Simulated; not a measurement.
The numbers below are computed, except where a source is named.
Db8+, configuration [Rn] 5f11.

Level of theory: non-relativistic Kohn-Sham, LB94 model potential, spin-polarised, spherical densities, point nucleus; open shells are filled with parallel spins first (spin-orbit coupling, left out, can overturn this in heavy ions); relativity is left out, which matters for an element this heavy (a radial shooting solver on a logarithmic mesh with Libxc functionals).

Energy parts (hartree):
| part | energy |
|---|---|
| kinetic | 35162.7930 |
| electron-nucleus | -82933.7309 |
| Hartree | 13195.1783 |
(The LB94 potential has no energy functional, so no total or exchange-correlation energy is given.)

Orbitals (lengths in bohr, moments of r in powers of bohr):
1s up: occ. 1; eigenvalue (hartree) -4872.497; <1/r> 104.5; <r^4> 1.917e-07; <r^2> 0.0002761; <r> 0.01438
1s down: occ. 1; eigenvalue (hartree) -4872.497; <1/r> 104.5; <r^4> 1.917e-07; <r^2> 0.0002761; <r> 0.01438
2s up: occ. 1; eigenvalue (hartree) -872.7841; <1/r> 24.92; <r^4> 0.00002933; <r^2> 0.004196; <r> 0.05987
2s down: occ. 1; eigenvalue (hartree) -872.7856; <1/r> 24.92; <r^4> 0.00002933; <r^2> 0.004196; <r> 0.05987
2p up: occ. 3; eigenvalue (hartree) -848.6736; <1/r> 24.99; <r^4> 0.00001802; <r^2> 0.003068; <r> 0.05039
2p down: occ. 3; eigenvalue (hartree) -848.6748; <1/r> 24.99; <r^4> 0.00001802; <r^2> 0.003068; <r> 0.05039
3s up: occ. 1; eigenvalue (hartree) -233.6935; <1/r> 9.931; <r^4> 0.0009033; <r^2> 0.02476; <r> 0.1475
3s down: occ. 1; eigenvalue (hartree) -233.6768; <1/r> 9.932; <r^4> 0.0009032; <r^2> 0.02475; <r> 0.1475
3p up: occ. 3; eigenvalue (hartree) -221.4508; <1/r> 9.910; <r^4> 0.0007724; <r^2> 0.02243; <r> 0.1394
3p down: occ. 3; eigenvalue (hartree) -221.4367; <1/r> 9.911; <r^4> 0.0007723; <r^2> 0.02243; <r> 0.1394
3d up: occ. 5; eigenvalue (hartree) -198.4753; <1/r> 9.880; <r^4> 0.0004790; <r^2> 0.01675; <r> 0.1201
3d down: occ. 5; eigenvalue (hartree) -198.4676; <1/r> 9.881; <r^4> 0.0004789; <r^2> 0.01675; <r> 0.1201
4s up: occ. 1; eigenvalue (hartree) -66.99394; <1/r> 4.612; <r^4> 0.01583; <r^2> 0.1062; <r> 0.3076
4s down: occ. 1; eigenvalue (hartree) -66.98984; <1/r> 4.611; <r^4> 0.01583; <r^2> 0.1063; <r> 0.3077
4p up: occ. 3; eigenvalue (hartree) -61.04756; <1/r> 4.547; <r^4> 0.01580; <r^2> 0.1051; <r> 0.3050
4p down: occ. 3; eigenvalue (hartree) -61.04217; <1/r> 4.546; <r^4> 0.01581; <r^2> 0.1052; <r> 0.3050
4d up: occ. 5; eigenvalue (hartree) -49.87098; <1/r> 4.421; <r^4> 0.01528; <r^2> 0.1009; <r> 0.2969
4d down: occ. 5; eigenvalue (hartree) -49.86194; <1/r> 4.420; <r^4> 0.01529; <r^2> 0.1009; <r> 0.2970
4f up: occ. 7; eigenvalue (hartree) -34.18408; <1/r> 4.235; <r^4> 0.01297; <r^2> 0.08786; <r> 0.2761
4f down: occ. 7; eigenvalue (hartree) -34.16764; <1/r> 4.234; <r^4> 0.01298; <r^2> 0.08790; <r> 0.2762
5s up: occ. 1; eigenvalue (hartree) -18.81444; <1/r> 2.240; <r^4> 0.2396; <r^2> 0.4161; <r> 0.6108
5s down: occ. 1; eigenvalue (hartree) -18.76985; <1/r> 2.243; <r^4> 0.2388; <r^2> 0.4153; <r> 0.6102
5p up: occ. 3; eigenvalue (hartree) -16.30882; <1/r> 2.157; <r^4> 0.2742; <r^2> 0.4418; <r> 0.6282
5p down: occ. 3; eigenvalue (hartree) -16.26178; <1/r> 2.161; <r^4> 0.2731; <r^2> 0.4409; <r> 0.6275
5d up: occ. 5; eigenvalue (hartree) -11.79619; <1/r> 1.978; <r^4> 0.3783; <r^2> 0.5090; <r> 0.6711
5d down: occ. 5; eigenvalue (hartree) -11.74439; <1/r> 1.982; <r^4> 0.3766; <r^2> 0.5077; <r> 0.6702
5f up: occ. 7; eigenvalue (hartree) -6.17720; <1/r> 1.626; <r^4> 0.8643; <r^2> 0.7271; <r> 0.7926
5f down: occ. 4; eigenvalue (hartree) -6.11902; <1/r> 1.630; <r^4> 0.8646; <r^2> 0.7260; <r> 0.7917
6s up: occ. 1; eigenvalue (hartree) -6.21181; <1/r> 1.043; <r^4> 4.162; <r^2> 1.741; <r> 1.253
6s down: occ. 1; eigenvalue (hartree) -6.15799; <1/r> 1.039; <r^4> 4.226; <r^2> 1.754; <r> 1.258
6p up: occ. 3; eigenvalue (hartree) -5.36421; <1/r> 0.9670; <r^4> 5.543; <r^2> 2.001; <r> 1.343
6p down: occ. 3; eigenvalue (hartree) -5.31633; <1/r> 0.9616; <r^4> 5.649; <r^2> 2.019; <r> 1.349
6d up: occ. 0; eigenvalue (hartree) -3.97952; <1/r> 0.8118; <r^4> 10.70; <r^2> 2.762; <r> 1.575
6d down: occ. 0; eigenvalue (hartree) -3.94584; <1/r> 0.8049; <r^4> 10.97; <r^2> 2.797; <r> 1.586
7s up: occ. 0; eigenvalue (hartree) -3.08859; <1/r> 0.5635; <r^4> 46.12; <r^2> 5.896; <r> 2.311
7s down: occ. 0; eigenvalue (hartree) -3.07591; <1/r> 0.5623; <r^4> 46.71; <r^2> 5.933; <r> 2.317

The highest occupied level is 6p down at -144.66 eV. The spin density at the nucleus is -0.187 e/bohr^3 (1s 0.004, 2s 0.018, 3s -1.310, 4s 1.901, 5s -2.700, 6s 1.899). For comparison, the ionisation energy in NIST's Atomic Spectra Database is 145 eV (theoretical). In exact Kohn-Sham theory the highest level is minus the ionisation energy, but local and semilocal functionals leave it too shallow, through self-interaction and a potential that decays too fast; potentials with the right tail come closer.

Time and hardware: the run behind this took 0.37 s of wall time on one thread (processor not recorded).
